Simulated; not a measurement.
Results of a calculation; reference values are marked as such.
Correlation energies from several functionals, in hartree. Species: No [Rn] 5f14 7s2; Ge2+ [Ar] 3d10 4s2; Sr [Kr] 5s2. Level of theory: non-relativistic Kohn-Sham, exchange-only B88, spin-polarised, spherical densities, point nucleus (a radial shooting solver on a logarithmic mesh with Libxc functionals). Every spin shell is full or empty, so the densities are truly spherical. Functionals are evaluated on that one density, not self-consistently.

[
 {"functional": "PW92", "No": "-10.971", "Ge2+": "-2.7669", "Sr": "-3.4394"},
 {"functional": "Wigner", "No": "-5.5264", "Ge2+": "-1.6035", "Sr": "-1.9964"},
 {"functional": "Chachiyo", "No": "-10.860", "Ge2+": "-2.7265", "Sr": "-3.3907"},
 {"functional": "PBE", "No": "-6.6117", "Ge2+": "-1.4545", "Sr": "-1.8465"},
 {"functional": "AM05", "No": "-10.391", "Ge2+": "-2.5511", "Sr": "-3.1789"},
 {"functional": "TPSS", "No": "-6.6091", "Ge2+": "-1.4587", "Sr": "-1.8509"},
 {"functional": "B95", "No": "-8.2679", "Ge2+": "-1.7607", "Sr": "-2.2295"},
 {"functional": "Tao-Mo", "No": "-6.4929", "Ge2+": "-1.3900", "Sr": "-1.7664"}
]

Cost: 3 timed runs behind this took 0.2 to 0.37 s of wall time each, on one thread (processor not recorded).
